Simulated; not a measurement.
Ideal-gas functions of CH₅ClOSi, SMILES `C[SiH](O)Cl` at 298.15 K and 1 bar, from a frequency run at PBE0-D4/def2-TZVP.

Molar mass 96.59 g/mol, point group C1 (symmetry number 1), electronic degeneracy 1, moments of inertia 84.927, 151.113, 210.496 u Å². Harmonic wavenumbers (cm⁻¹, unscaled): 160, 170, 200, 279, 286, 516, 672, 732, 743, 814, 877, 896, 945, 1280, 1442, 1445, 2268, 3050, 3138, 3141, 3923.

Use S(trans) = R[1.5 ln M + 2.5 ln T − 1.1517]; rotational temperatures θ = 24.2544 K / I; S(rot) = R[ln(√π/σ · √(T³/θAθBθC)) + 1.5]; for each mode x = 1.438777 ν̃/T, S = R[x/(eˣ − 1) − ln(1 − e⁻ˣ)] and H = RT x/(eˣ − 1); 1 cm⁻¹ = 0.0119627 kJ/mol; R = 8.31446 J/(mol·K).

Task: By hand: the entropy, in J/(mol·K).

Result: Translation 165.9. Rotation: θ = 0.2856, 0.1605, 0.1152 K, giving 110.1. Vibration, mode by mode: 10.67, 10.19, 8.92, 6.44, 6.27, 2.59, 1.43, 1.13, 1.08, 0.82, 0.64, 0.59, 0.49, 0.12, 0.06, 0.06, 0.00, 0.00, 0.00, 0.00, 0.00, in all 51.5. Electronic 0.0. Sum 327.5 J/(mol·K).

Task: By hand: H − E and G − E in kJ/mol, counted from the electronic energy.

Result: Zero-point energy ½ × 26977 × 0.0119627 = 161.4; thermal vibration 9.1; translation, rotation and pV give 4 RT = 9.9. H − E = 180.4 kJ/mol, and G − E = 180.4 − 298.15 × 327.5/1000 = 82.8 kJ/mol.

Vibration gives 16 % of the entropy. The sum counts one conformer and one mirror image; others add a mixing term.

Wall-clock times of runs on this molecule (9 atoms): PBE0-D4/def2-TZVP relaxation, 41 s; PBE0-D4/def2-TZVP vibrational analysis, 2.5 min. They ran on 2 threads (processor not recorded). The program was a development build.
